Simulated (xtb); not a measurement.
A geometry relaxed with GFN2-xTB (xtb), charge 0, multiplicity 1:

```xyz
8

C     -1.2543    -0.0703    -0.2120
C     -0.1097     0.1025     0.4543
C      1.1737    -0.0175    -0.1642
S      2.5791     0.1890     0.6303
H     -1.2611    -0.3117    -1.2627
H     -2.2124     0.0239     0.2690
H     -0.1100     0.3447     1.5085
H      1.1947    -0.2606    -1.2232
```

### Question
Write the SMILES and the bond lengths and angles.

### Answer
`C=CC=S`
Bonded distances (Å): C1–C2 1.336, C1–H5 1.078, C1–H6 1.076, C2–C3 1.430, C2–H7 1.082, C3–S4 1.628, C3–H8 1.087. Angles (°): C2–C1–H5 121.4, C2–C1–H6 121.9, H5–C1–H6 116.7, C1–C2–C3 122.9, C1–C2–H7 121.0, C3–C2–H7 116.1, C2–C3–S4 123.6, C2–C3–H8 117.2, S4–C3–H8 119.2.
